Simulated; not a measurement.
A set of 12 reactions (group exchange), with CCSD(T)/CBS values in kJ/mol:

```tsv
reaction	ΔE
`[SiH3][CH2][InH2]` + `CCCCC(C=O)CC` → `O=C[SiH2][CH2][InH2]` + `CCCCCCC`	6.3
`OC1CC1` + `C#N` → `N#CC1CC1` + H₂O	-84.4
`[CH3][Sc]([F])[F]` + `C=C(C)F` → `[F][Sc]([F])[F]` + `C=C(C)C`	-268.8
`N[Si](O)(Cl)[SbH2]` + `C=CN=C` → `C=C[Si](N)(O)Cl` + `C=[N][SbH2]`	17.3
`NC(F)[SeH]` + `OC1CC1` → `OC1([SeH])CC1` + `NCF`	-27.3
`CC[SiH2]SC` + `O=CCBCl` → `CS[SiH2]BCl` + `CCCC=O`	60.6
`C[O][GaH][SeH]` + `C=CCO` → `C=C([SeH])CO` + `C[O][GaH2]`	148.5
`CSB(Cl)Cl` + `C[CH2][InH][OH]` → `[OH][InH][B](Cl)Cl` + `CCSC`	96.6
`NB[SiH2]O` + `OC1=CC1` → `B[SiH2]O` + `NC1=C(O)C1`	206.0
`NB[SiH2]O` + `CC(C)S` → `CC(C)BN` + `O[SiH2]S`	-128.4
`FC([SiH3])[SiH2][SiH3]` + `OBF` → `OB(F)[SiH2][SiH3]` + `FC[SiH3]`	7.1
`C[O][GaH][SeH]` + `[F][InH][Cl]` → `[F][In]([Cl])[SeH]` + `C[O][GaH2]`	4.6
```

Program: an electronic-structure code. Geometries: PBE0-D4/def2-TZVP. ΔE: electronic, gas phase. CBS: MP2 limit from def2 TZ/QZ plus the TZ coupled-cluster correction, frozen cores. This one scheme is used for every species. Functionals use def2-TZVPP. Elements past krypton have def2 core potentials. For Ga, In, Sb, Sc, Se outer-core shells are correlated without core-valence functions, which leaves a few kJ/mol of doubt a bond. Scalar relativity is left out up to krypton. One conformer a species, not always the lowest.

Question: Give the mean, mean absolute and largest difference (level minus CCSD(T)/CBS, kJ/mol) for: r2SCAN-D4, ωB97X-V, ωB97M-V, PBE, r2SCAN, PBE0, HF/def2-TZVPP, MP2/def2-TZVPP, SCS-MP2/def2-TZVPP, CCSD(T)/def2-TZVPP, MP2/def2-QZVPP, SCS-MP2/def2-QZVPP, HF/CBS(def2), MP2/CBS(def2). (Best estimate.)

Answer: the program gave:
```csv
level,mean,mean absolute,largest
r2SCAN-D4,1.1,3.3,8.2
ωB97X-V,-0.1,3.0,6.9
ωB97M-V,1.2,2.9,6.0
PBE,0.4,6.4,17.2
r2SCAN,1.1,3.6,8.4
PBE0,0.7,4.9,15.7
HF/def2-TZVPP,-0.5,6.4,16.7
MP2/def2-TZVPP,-1.0,5.8,-15.4
SCS-MP2/def2-TZVPP,-1.5,3.8,-11.2
CCSD(T)/def2-TZVPP,-0.2,2.1,-4.6
MP2/def2-QZVPP,-1.1,5.5,-13.9
SCS-MP2/def2-QZVPP,-1.7,3.6,-10.2
HF/CBS(def2),-1.1,6.4,15.0
MP2/CBS(def2),-0.8,5.4,-12.0
```

The largest T1 diagnostic in the set is 0.017, for `[F][Sc]([F])[F]` (customary mark 0.02).

CCSD(T)/CBS is a level of theory with its own doubt, and the functionals carry their triple-zeta basis error, so these figures describe this set and don't rank the functionals.

Wall-clock times of runs on species here (3 to 25 atoms): PBE0-D4/def2-TZVPP single point (44 runs), 0.2 to 8.5 s each on 2 to 4 threads, plus one NVIDIA H100 GPU for 6 of the runs; B97M-V/def2-TZVPP single point (35 runs), 0.55 to 18 s each on 2 to 4 threads, plus one NVIDIA H100 GPU for one of the runs; CCSD(T)/def2-QZVPP single point (5 runs), 1.4 to 80 s each on 2 threads, plus one NVIDIA H100 GPU for 2 of the runs; PBE0-D4/def2-TZVP vibrational analysis (34 runs), 0.8 s to 3.7 min each on 2 to 4 threads. They ran on various AMD EPYC, Arm Neoverse and Intel Xeon processors (where recorded). Some hosts and some GPUs were shared, and the program was a development build.
